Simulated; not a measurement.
Harmonic frequencies (cm⁻¹) at PBE0-D4/def2-TZVP from the program: 113, 119, 147, 157, 169, 184, 352, 392, 526, 531, 535, 576, 592, 633, 708, 1200, 1408, 1416, 1543, 3020, 3101, 3132, 3559, 3663.

Each molecule was computed in one conformer, which needn't be the lowest.

Which molecule is it?
A. `[CH3][Ta]([OH])([F])=[S]`
B. `[CH3][Ta]([NH2])(=[S])[Cl]`
C. `[CH3][Ta]([OH])([OH])=[S]`
D. `[NH2][Ta]([NH2])([NH2])=[O]`

B.

Wall-clock times of runs on species here: PBE0-D4/def2-TZVP vibrational analysis (4 runs), 2.6 to 16 min each. They ran on 2 to 4 threads of AMD EPYC 7R13 or Arm Neoverse V1 (where recorded), plus one NVIDIA H100 GPU for one of the runs. Some shared hosts and GPUs; development build.
